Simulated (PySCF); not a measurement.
Computed with PySCF 2.14.0 with PBE-D3(BJ)/def2-TZVP // BP86-D3(BJ)/def2-SVP. Gas-phase values, no solvent. One relaxed conformer stands for a flexible species; it need not be the lowest. 

Reference species: [Ti(OCH3)4] (neutral, multiplicity 1).

```yaml
coordination_number: 4
LUMO: -1.74 eV
HOMO: -6.14 eV
```

Changed species: [Mo(=O)(OCH3)4] (M = Mo, oxo; the reference has M = Ti).

### Question
Predict the effect on the coordination number, LUMO and HOMO.

### Answer
the coordination number rises by 1, to 5; the LUMO falls by 1.99 eV, to -3.73 eV; the HOMO decreases by 0.51 eV, to -6.65 eV.
